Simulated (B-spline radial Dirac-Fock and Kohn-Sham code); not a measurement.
Core and valence levels of Po⁹⁺

System: the Po⁹⁺ ion in the configuration [Xe] 4f14 5d7; nuclear rms radius 5.5628 fm (A = 209).

The computed values come from an atomic code on a B-spline grid: relaxed Dirac-Fock hole states (ΔSCF) with Breit and QED corrections and a finite nucleus. Correlation and solid-state effects are left out. Energies are counted from the vacuum level. Not every subshell is listed.

All terms are in eV, carry their sign (relaxation lowers the binding energy) and add up to the binding energy; ⟨r⟩ is the mean radius of the orbital in the initial state.

```
  subshell  −ε (Koopmans)  relaxation    Gaunt  retardation  self-energy  vacuum polarisation  binding energy  ⟨r⟩ (bohr)
    K (1s)        93876.8      -92.39  -387.31        36.64      -238.39                52.55         93247.9       0.016
   L1 (2s)        17211.0      -53.70   -44.83         3.34       -36.76                 7.70         17086.8       0.065
L2 (2p1/2)        16519.4      -58.87   -76.42         7.78        -1.76                 0.62         16390.7       0.053
L3 (2p3/2)        14059.3      -54.35   -50.47        11.41        -3.15                -0.25         13962.5       0.062
   M1 (3s)         4355.5      -28.42    -8.46         0.59        -8.59                 1.77          4312.4       0.168
M2 (3p1/2)         4044.4      -29.75   -14.68         1.27        -0.61                 0.16          4000.8       0.159
M3 (3p3/2)         3484.9      -27.28    -9.29         2.22        -0.81                -0.07          3449.7       0.175
M5 (3d5/2)         2865.4      -29.73    -4.48         0.67         0.27                -0.08          2832.0       0.157
   N1 (4s)         1158.4      -10.36    -1.83         0.13        -2.19                 0.45          1144.6       0.370
N2 (4p1/2)         1021.5      -10.38    -3.24         0.28        -0.12                 0.04          1008.1       0.370
N3 (4p3/2)          880.8       -9.05    -1.85         0.51        -0.17                -0.02           870.2       0.403
N5 (4d5/2)          631.7       -8.75    -0.51         0.09         0.09                -0.02           622.6       0.417
N6 (4f5/2)          340.9       -8.90     0.16        -0.07         0.12                -0.02           332.2       0.423
N7 (4f7/2)          334.8       -8.68     0.35        -0.07         0.10                -0.01           326.4       0.428
   O1 (5s)          328.3       -1.87    -0.36         0.02        -0.49                 0.10           325.7       0.807
O2 (5p1/2)          276.5       -1.70    -0.61         0.05        -0.02                 0.01           274.2       0.848
O3 (5p3/2)          247.0       -1.35    -0.32         0.10        -0.03                -0.01           245.4       0.920
 O4,5 (5d)          169.0       -0.93    -0.06         0.01         0.03                 0.00           168.1       1.077
```

For the deepest level, K (1s), the Breit terms make up -0.376 % of the binding energy, QED -0.199 % and orbital relaxation -0.099 %.

Going to the tabulated ground configuration of the next ion removes an electron from O4,5 (5d), computed at 168.1 eV. NIST lists 166 ± 2.2 eV as the ionisation energy of this species (theoretical), -2.08 eV from the computed value, within the stated uncertainty.
